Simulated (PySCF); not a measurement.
Members of one series of related molecules.

All values: PBE0/pcSseg-1 (PySCF) at GFN2-xTB geometries, gas phase, one conformer each.

Question: Rank by LUMO energy, highest first.
A. `C=C[Si@H](O)N(C)CCN`
B. `C=C[Si@H](O)N(C)CC`
C. `[H]/N=C\CN(C)[Si@H](O)C=C`

Answer: A (0.02 eV), B (-0.39 eV), C (-0.67 eV).

All values together:

```json
{"SMILES": "C=C[Si@@H](O)N(C)C", "change": "parent", "formula": "C4H11NOSi", "μ (D)": "1.91", "HOMO (eV)": "-6.35", "LUMO (eV)": "-0.48", "lowest IAO charge (e)": "-0.787 (O)", "highest IAO charge (e)": "+1.218 (Si)", "lowest Hirshfeld charge (e)": "-0.306 (O)", "highest Hirshfeld charge (e)": "+0.429 (Si)"}
{"SMILES": "C=C[Si@H](O)N(C)CCN", "change": "H on C replaced by CH2NH2", "formula": "C5H14N2OSi", "μ (D)": "4.10", "HOMO (eV)": "-6.03", "LUMO (eV)": "0.02", "lowest IAO charge (e)": "-0.833 (O)", "highest IAO charge (e)": "+1.231 (Si)", "lowest Hirshfeld charge (e)": "-0.343 (O)", "highest Hirshfeld charge (e)": "+0.416 (Si)"}
{"SMILES": "C=C[Si@@H](O)N(C)CCC", "change": "H on C replaced by C2H5", "formula": "C6H15NOSi", "μ (D)": "1.88", "HOMO (eV)": "-6.27", "LUMO (eV)": "-0.49", "lowest IAO charge (e)": "-0.787 (O)", "highest IAO charge (e)": "+1.211 (Si)", "lowest Hirshfeld charge (e)": "-0.306 (O)", "highest Hirshfeld charge (e)": "+0.427 (Si)"}
{"SMILES": "C=CCN(C)[Si@H](O)C=C", "change": "H on C replaced by vinyl", "formula": "C6H13NOSi", "μ (D)": "1.66", "HOMO (eV)": "-6.44", "LUMO (eV)": "-0.31", "lowest IAO charge (e)": "-0.786 (O)", "highest IAO charge (e)": "+1.227 (Si)", "lowest Hirshfeld charge (e)": "-0.303 (O)", "highest Hirshfeld charge (e)": "+0.429 (Si)"}
{"SMILES": "C=C[Si@@H](O)N(C)CC[SiH3]", "change": "H on C replaced by CH2SiH3", "formula": "C5H15NOSi2", "μ (D)": "1.44", "HOMO (eV)": "-6.37", "LUMO (eV)": "-0.33", "lowest IAO charge (e)": "-0.786 (O)", "highest IAO charge (e)": "+1.217 (Si)", "lowest Hirshfeld charge (e)": "-0.306 (O)", "highest Hirshfeld charge (e)": "+0.426 (Si)"}
{"SMILES": "C#CCN(C)[Si@@H](O)C=C", "change": "H on C replaced by ethynyl", "formula": "C6H11NOSi", "μ (D)": "1.94", "HOMO (eV)": "-6.67", "LUMO (eV)": "-0.36", "lowest IAO charge (e)": "-0.790 (O)", "highest IAO charge (e)": "+1.228 (Si)", "lowest Hirshfeld charge (e)": "-0.299 (O)", "highest Hirshfeld charge (e)": "+0.425 (Si)"}
{"SMILES": "C=C[Si@H](O)N(C)CCC#N", "change": "H on C replaced by CH2CN", "formula": "C6H12N2OSi", "μ (D)": "4.44", "HOMO (eV)": "-6.72", "LUMO (eV)": "-0.59", "lowest IAO charge (e)": "-0.783 (O)", "highest IAO charge (e)": "+1.214 (Si)", "lowest Hirshfeld charge (e)": "-0.299 (O)", "highest Hirshfeld charge (e)": "+0.425 (Si)"}
{"SMILES": "[H]/N=C\\CN(C)[Si@H](O)C=C", "change": "H on C replaced by CH=NH", "formula": "C5H12N2OSi", "μ (D)": "1.71", "HOMO (eV)": "-6.71", "LUMO (eV)": "-0.67", "lowest IAO charge (e)": "-0.786 (O)", "highest IAO charge (e)": "+1.219 (Si)", "lowest Hirshfeld charge (e)": "-0.302 (O)", "highest Hirshfeld charge (e)": "+0.432 (Si)"}
{"SMILES": "C=C[Si@H](O)N(C)CC", "change": "H on C replaced by CH3", "formula": "C5H13NOSi", "μ (D)": "0.95", "HOMO (eV)": "-6.12", "LUMO (eV)": "-0.39", "lowest IAO charge (e)": "-0.792 (O)", "highest IAO charge (e)": "+1.230 (Si)", "lowest Hirshfeld charge (e)": "-0.300 (O)", "highest Hirshfeld charge (e)": "+0.428 (Si)"}
{"SMILES": "C=C[Si@@H](O)N(C)C/C=N/C", "change": "H on C replaced by CH=NMe", "formula": "C6H14N2OSi", "μ (D)": "3.80", "HOMO (eV)": "-6.18", "LUMO (eV)": "-0.49", "lowest IAO charge (e)": "-0.802 (O)", "highest IAO charge (e)": "+1.233 (Si)", "lowest Hirshfeld charge (e)": "-0.310 (O)", "highest Hirshfeld charge (e)": "+0.425 (Si)"}
```

Conformers: `[CH2:1]=[CH:2][Si@@H:3]([OH:4])[N:5]([CH3:6])[CH3:7]` with C1–C2–Si3–O4 -62°, C2–Si3–O4–H 57°, C2–Si3–N5–C6 -167°; `[CH2:1]=[CH:2][Si@H:3]([OH:4])[N:5]([CH3:6])[CH2:7][CH2:8][NH2:9]` with C1–C2–Si3–O4 -144°, C2–Si3–O4–H -105°, C2–Si3–N5–C6 -35°, Si3–N5–C7–C8 -91°, N5–C7–C8–N9 85°; `[CH2:1]=[CH:2][Si@@H:3]([OH:4])[N:5]([CH3:6])[CH2:7][CH2:8][CH3:9]` with C1–C2–Si3–O4 -58°, C2–Si3–O4–H 57°, C2–Si3–N5–C6 -165°, Si3–N5–C7–C8 79°, N5–C7–C8–C9 -178°; `[CH2:1]=[CH:2][CH2:3][N:4]([CH3:5])[Si@H:6]([OH:7])[CH:8]=[CH2:9]` with C1–C2–C3–N4 130°, C2–C3–N4–C5 -70°, C3–N4–Si6–O7 -37°, N4–Si6–O7–H -59°, N4–Si6–C8–C9 -100°; `[CH2:1]=[CH:2][Si@@H:3]([OH:4])[N:5]([CH3:6])[CH2:7][CH2:8][SiH3:9]` with C1–C2–Si3–O4 140°, C2–Si3–O4–H 59°, C2–Si3–N5–C6 -167°, Si3–N5–C7–C8 78°, N5–C7–C8–Si9 -172°; `[CH:1]#[C:2][CH2:3][N:4]([CH3:5])[Si@@H:6]([OH:7])[CH:8]=[CH2:9]` with C2–C3–N4–C5 -66°, C3–N4–Si6–O7 43°, N4–Si6–O7–H 68°, N4–Si6–C8–C9 -135°; `[CH2:1]=[CH:2][Si@H:3]([OH:4])[N:5]([CH3:6])[CH2:7][CH2:8][C:9]#[N:10]` with C1–C2–Si3–O4 17°, C2–Si3–O4–H -63°, C2–Si3–N5–C6 172°, Si3–N5–C7–C8 -77°, N5–C7–C8–C9 -77°; `[H]/[N:9]=[CH:8]\[CH2:7][N:5]([Si@@H:3]([CH:2]=[CH2:1])[OH:4])[CH3:6]` with C1–C2–Si3–O4 -48°, C2–Si3–O4–H 59°, C2–Si3–N5–C6 39°, Si3–N5–C7–C8 104°, N5–C7–C8–N9 -8°; `[CH2:1]=[CH:2][Si@H:3]([OH:4])[N:5]([CH3:6])[CH2:7][CH3:8]` with C1–C2–Si3–O4 -153°, C2–Si3–O4–H 53°, C2–Si3–N5–C6 156°, Si3–N5–C7–C8 -82°; `[CH2:1]=[CH:2][Si@@H:3]([OH:4])[N:5]([CH3:6])[CH2:7]/[CH:8]=[N:9]/[CH3:10]` with C1–C2–Si3–O4 3°, C2–Si3–O4–H 72°, C2–Si3–N5–C6 50°, Si3–N5–C7–C8 67°, N5–C7–C8–N9 -93°.

Q: Give the shifts from the parent, `C=C[Si@@H](O)N(C)C`.

A: 
| SMILES | change in μ (D) | change in HOMO (eV) | change in LUMO (eV) |
| --- | --- | --- | --- |
| C=C[Si@H](O)N(C)CCN | +2.19 | +0.32 | +0.50 |
| C=C[Si@@H](O)N(C)CCC | -0.03 | +0.08 | -0.01 |
| C=CCN(C)[Si@H](O)C=C | -0.25 | -0.09 | +0.17 |
| C=C[Si@@H](O)N(C)CC[SiH3] | -0.47 | -0.02 | +0.15 |
| C#CCN(C)[Si@@H](O)C=C | +0.03 | -0.32 | +0.12 |
| C=C[Si@H](O)N(C)CCC#N | +2.53 | -0.37 | -0.11 |
| [H]/N=C\CN(C)[Si@H](O)C=C | -0.20 | -0.36 | -0.19 |
| C=C[Si@H](O)N(C)CC | -0.96 | +0.23 | +0.09 |
| C=C[Si@@H](O)N(C)C/C=N/C | +1.89 | +0.17 | -0.01 |

Cost: 10 timed runs behind this (PBE0/pcSseg-1 NMR shielding; inputs of 18 to 24 atoms) needed 45 s to 2.1 min of wall time each (median 94 s), on one thread of Arm Neoverse N1. The hosts were shared with other jobs.
